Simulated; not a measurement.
C5H8O2 can be A, `C=CCOC(C)=O`, or B, `C=CC(=O)OCC`.

Gas-phase electronic energies from the program, PBE0-D4/def2-TZVP geometries. CCSD(T)/CBS is the MP2 limit (def2-TZVPP, def2-QZVPP) plus CCSD(T) − MP2 in def2-TZVPP, frozen cores. Functionals use def2-TZVPP. B3LYP here is the variant with VWN-RPA as its local correlation; programs differ in this. One conformer a species, not always the lowest.

Which is lower in electronic energy at CCSD(T)/CBS, and by how much? (Estimate.)

The program gave: B, by 1.4 kcal/mol.

Give E(B) − E(A) in kcal/mol with PBE-D4, CCSD(T)/def2-TZVPP, HF/def2-TZVPP, B3LYP, MP2/def2-TZVPP, ωB97M-V, B2PLYP. (Estimate.)

The calculation gave: PBE-D4 -1.8, CCSD(T)/def2-TZVPP -1.5, HF/def2-TZVPP -1.0, B3LYP -1.7, MP2/def2-TZVPP -1.5, ωB97M-V -1.3, B2PLYP -1.7. None reverses the order clearly.

Largest T1 diagnostic: 0.014.

Wall times of runs on species here: PBE0-D4/def2-TZVP relaxation (2 runs), 18 to 68 s each. They ran on one NVIDIA H100 GPU, with 2 threads of AMD EPYC 7R13. Shared hosts and GPUs; development build.
